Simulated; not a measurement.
Species: K IV. Configuration: [Ne] 3s2 3p4. Method: non-relativistic Kohn-Sham, PBE, spin-polarised, spherical densities, point nucleus; open shells are filled with parallel spins first; computed with a radial shooting solver on a logarithmic mesh with Libxc functionals.

Unscreened Slater integrals over Kohn-Sham orbitals (hartree). They are taken over the spin-up orbitals.

F0(3p,3p): 0.69961
F2(3p,3p): 0.35594
F0(3p,3s): 0.72242
G1(3p,3s): 0.48380
F0(3p,2p): 0.94588
F2(3p,2p): 0.17996
G0(3p,2p): 0.072102
G2(3p,2p): 0.073695
F0(3s,3s): 0.74789
F0(3s,2p): 0.99044
G1(3s,2p): 0.080106
F0(2p,2p): 2.6114
F2(2p,2p): 1.2191

Derived for the open shells (J is the average intra-shell exchange parameter used in DFT+U). 3p: J = F2/5 = 0.07119 hartree; in LS coupling 1D lies 6 F2/25 = 0.08543 hartree above 3P.

Cost: the run behind this took 0.13 s of wall time on one thread (processor not recorded).
